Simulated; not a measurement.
Calculated with an electronic-structure code (gas phase, PBE0-D4/def2-TZVP geometries, no zero-point term in ΔE). CCSD(T)/CBS is the MP2 limit (def2-TZVPP, def2-QZVPP) plus CCSD(T) − MP2 in def2-TZVPP, frozen cores. This one scheme is used for every species. DFT in def2-TZVPP. Scalar relativity is left out up to krypton.

Consider the cleavage of the Zn–B bond: `Cl[BH][ZnH]` + `BS` → `B[S][ZnH]` + `BCl`.

CCSD(T)/CBS gives -118.3 kJ/mol.

**Question.** Another level gave -119.1 kJ/mol. Which?
A. BHLYP-D4/def2-TZVPP
B. B2PLYP/def2-TZVPP
C. BLYP-D4/def2-TZVPP
D. CAM-B3LYP/def2-TZVPP

**Answer.** A. BHLYP-D4 -119.1, CAM-B3LYP -110.2, BLYP-D4 -104.8, B2PLYP -115.0 kJ/mol.

Largest T1 diagnostic among the species: 0.017.

From BLYP to BHLYP (50 % exact exchange), in def2-TZVPP and without D4, ΔE moves by −14.9 kJ/mol. At CCSD(T), def2-SVP lies +4.4 kJ/mol from the extrapolated value and def2-TZVPP +3.1 kJ/mol.

Wall times of runs on species here: PBE0-D4/def2-TZVP vibrational analysis (4 runs), 3.1 to 59 s each. They ran on 2 threads of AMD EPYC 7R13 or Arm Neoverse V1 (where recorded). Some shared hosts; development build.
